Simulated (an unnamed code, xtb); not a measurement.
## Isomers of CH10AsBSi in order of energy

8 gas-phase structures of CH10AsBSi, found in a search over its isomers (lower ones may exist). Each was relaxed with GFN2-xTB; where two conformers were screened, the lower at r2SCAN-D4/def2-SVP is listed:

A. `[BH3-][AsH2+][SiH2]C`, a singlet
B. `[BH3-][As@H+](C)[SiH3]`, a singlet
C. `[SiH3]C[BH2-][AsH3+]`, a singlet
D. `C[AsH2+][BH2-][SiH3]`, a singlet
E. `C[SiH2][BH2-][AsH3+]`, a singlet
F. `[BH3-][AsH2+]C[SiH3]`, a singlet
G. `C[B@H-]([SiH3])[AsH3+]`, a singlet
H. `C[BH2-][AsH2+][SiH3]`, a singlet

Task: Make a reasoned guess at their ranking by r2SCAN-D4/def2-SVP single-point energy.

Result: Calculated order at r2SCAN-D4/def2-SVP: A (0.0), B (4.2), H (5.0), E (7.8), D (8.3), F (11.4), C (11.6), G (12.0) kcal/mol. Less than 1 kcal/mol parts B and H; E and D; F and C; C and G, so the order within those pairs means little.

Energies above the lowest of each column, in kcal/mol; the last columns are at B3LYP-D3(BJ)/def2-SVP geometries and were run for some of them only (a dash: not run or not comparable):

```json
{"structure": "A", "GFN2-xTB": "3.3", "HF/STO-3G": "0.0", "r2SCAN-D4/def2-SVP": "0.0", "B3LYP-D3(BJ)/def2-SVP": "0.0", "CCSD(T)/def2-SVP + ΔMP2/def2-TZVPP": "0.0"}
{"structure": "B", "GFN2-xTB": "0.0", "HF/STO-3G": "1.9", "r2SCAN-D4/def2-SVP": "4.2", "B3LYP-D3(BJ)/def2-SVP": "4.7", "CCSD(T)/def2-SVP + ΔMP2/def2-TZVPP": "–"}
{"structure": "H", "GFN2-xTB": "6.0", "HF/STO-3G": "5.8", "r2SCAN-D4/def2-SVP": "5.0", "B3LYP-D3(BJ)/def2-SVP": "4.6", "CCSD(T)/def2-SVP + ΔMP2/def2-TZVPP": "5.7"}
{"structure": "E", "GFN2-xTB": "20.8", "HF/STO-3G": "21.2", "r2SCAN-D4/def2-SVP": "7.8", "B3LYP-D3(BJ)/def2-SVP": "8.1", "CCSD(T)/def2-SVP + ΔMP2/def2-TZVPP": "–"}
{"structure": "D", "GFN2-xTB": "16.0", "HF/STO-3G": "19.0", "r2SCAN-D4/def2-SVP": "8.3", "B3LYP-D3(BJ)/def2-SVP": "–", "CCSD(T)/def2-SVP + ΔMP2/def2-TZVPP": "–"}
{"structure": "F", "GFN2-xTB": "10.6", "HF/STO-3G": "15.2", "r2SCAN-D4/def2-SVP": "11.4", "B3LYP-D3(BJ)/def2-SVP": "–", "CCSD(T)/def2-SVP + ΔMP2/def2-TZVPP": "–"}
{"structure": "C", "GFN2-xTB": "17.1", "HF/STO-3G": "22.9", "r2SCAN-D4/def2-SVP": "11.6", "B3LYP-D3(BJ)/def2-SVP": "–", "CCSD(T)/def2-SVP + ΔMP2/def2-TZVPP": "–"}
{"structure": "G", "GFN2-xTB": "23.9", "HF/STO-3G": "26.5", "r2SCAN-D4/def2-SVP": "12.0", "B3LYP-D3(BJ)/def2-SVP": "–", "CCSD(T)/def2-SVP + ΔMP2/def2-TZVPP": "–"}
```

CCSD(T)/def2-SVP + ΔMP2/def2-TZVPP puts A lowest of those it was run on; GFN2-xTB picks B. Flexible structures stand in one conformer each, not always the lowest. Frequencies (B3LYP-D3(BJ)/def2-SVP) were run for A, H alone. ΔMP2 is the change of the MP2 energy from the smaller to the larger basis.

Over these structures GFN2-xTB departs from r2SCAN-D4/def2-SVP by 4.9 kcal/mol on average once a common shift is removed. The r2SCAN-D4/def2-SVP energy: about 7.7 s on a shared host (unnamed code).

Hardware for the timed run behind this: 2 threads of Intel Xeon at 2.5 GHz (Skylake/Cascade Lake). The machine was shared with other jobs.
